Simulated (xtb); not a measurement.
xtb input (GFN1-xTB):

```bash
xtb mol.xyz --gfn 1 --opt tight --chrg 0 --uhf 0
```
mol.xyz:
```
10

C     -1.81218320    -0.07437759     0.06289324
C     -0.69933297    -1.06281464     0.05701123
C      0.60559246    -0.77883360     0.00442750
C      1.11177589     0.55096639    -0.05458415
N      1.53455686     1.62270152    -0.10263921
H     -1.44971488     0.95155968     0.01830297
H     -2.47816369    -0.24824584    -0.78690246
H     -2.41965627    -0.19279634     0.96448427
H     -0.97615882    -2.11104047     0.09944615
H      1.34668257    -1.56803100     0.00465665
```

End of the output:

```

optimized geometry written to: xtbopt.xyz

           -------------------------------------------------
          | TOTAL ENERGY              -14.280166533575 Eh   |
          | GRADIENT NORM               0.000216299243 Eh/α |
          | HOMO-LUMO GAP               4.156663518733 eV   |
           -------------------------------------------------

------------------------------------------------------------------------
Note: The following floating-point exceptions are signalling: IEEE_DENORMAL
normal termination of xtb
------------------------------------------------------------------------
 total:
 SCF:
 ANC optimizer:
```
